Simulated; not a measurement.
Question: Calculated with a radial shooting solver on a logarithmic mesh with Libxc functionals: non-relativistic Kohn-Sham, LB94 model potential, spin-unpolarised, spherical densities, point nucleus. Response by self-consistent Sternheimer equations with the Hartree and adiabatic LDA kernel. For heavy and open-shell atoms this level of theory can miss by tens of per cent. Rank Ru, Ca, H, Rh3+, Ni, At2+, Cm, Cd (NIST ground configurations) by static dipole polarisability, largest first.

Answer: Cm 160.1, Ca 123.1, Ru 48.24, Cd 39.77, Ni 36.47, At2+ 17.40, H 6.112, Rh3+ 4.569 bohr^3.

Time and hardware: 8 timed runs behind this took 0.12 to 8.6 s of wall time each (median 1.1 s), on one thread (processor not recorded).
